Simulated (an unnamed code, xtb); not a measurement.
# Isomers of CAlOSe in order of energy

4 gas-phase structures of CAlOSe, found in a search over its isomers (lower ones may exist). Each was relaxed with GFN2-xTB:

A. `[Al][O][C]=[Se]`, a doublet
B. a doublet given by its coordinates
C. `[Se]=[C]1[O][Al]1`, a doublet
D. a doublet given by its coordinates

B (Å):

```xyz
4

C    -1.1575    0.2388    0.5736
Al   -0.3400   -0.9945   -0.8712
O    -2.1266    0.8719    0.7127
Se    0.8523   -2.3445   -2.1258
```

Close contacts (Å): C1–Al2 2.07, C1–O3 1.17, Al2–Se4 2.20.

D (Å):

```yaml
atoms:
  - { symbol: C, position_ang: [-1.0951, 0.5130, 0.1462] }
  - { symbol: Al, position_ang: [1.2086, 0.2423, 0.5476] }
  - { symbol: O, position_ang: [-0.2414, 1.2402, 0.7518] }
  - { symbol: Se, position_ang: [-0.4812, -1.1051, -0.6008] }
```

Close contacts (Å): C1–O3 1.27, C1–Se4 1.89, Al2–O3 1.77, Al2–Se4 2.45.

**Question.** Make a reasoned guess at their ranking by r2SCAN-D4/def2-SVP single-point energy.

**Answer.** Calculated order at r2SCAN-D4/def2-SVP: B (0.0), D (14.3), C (15.3), A (17.2) kcal/mol. Less than 1 kcal/mol parts D and C, so the order within that pair means little.

Energies above the lowest of each column, in kcal/mol; the last columns are at B3LYP-D3(BJ)/6-311G** geometries (a dash: not run or not comparable):

```csv
structure,GFN2-xTB,HF/STO-3G,r2SCAN-D4/def2-SVP,B3LYP-D3(BJ)/6-311G**,CCSD(T)/def2-SVP + ΔMP2/def2-TZVPP
B,0.6,2.1,0.0,0.0,0.0
D,5.7,0.0,14.3,13.3,12.4
C,9.0,11.0,15.3,18.2,17.5
A,0.0,0.6,17.2,19.9,–
```

CCSD(T)/def2-SVP + ΔMP2/def2-TZVPP puts B lowest of those it was run on; GFN2-xTB picks A, HF/STO-3G picks D. Flexible structures stand in one conformer each, not always the lowest. Frequencies (B3LYP-D3(BJ)/6-311G**) were run for B, C, D alone. The ΔMP2 step shifts differences by up to 3.4 kcal/mol, which makes them less sure. Open shells are spin-unrestricted. ΔMP2 is the change of the MP2 energy from the smaller to the larger basis.

Over these structures GFN2-xTB departs from r2SCAN-D4/def2-SVP by 5.0 kcal/mol on average once a common shift is removed. The r2SCAN-D4/def2-SVP energy: about 1.9 s on a shared host (unnamed code, xtb 6.7.1 (Pople sets with spherical d functions)).

Hardware for the timed runs behind this: 2 threads of Intel Xeon at 2.7 GHz. The machines were shared, and the unnamed code was a development build.
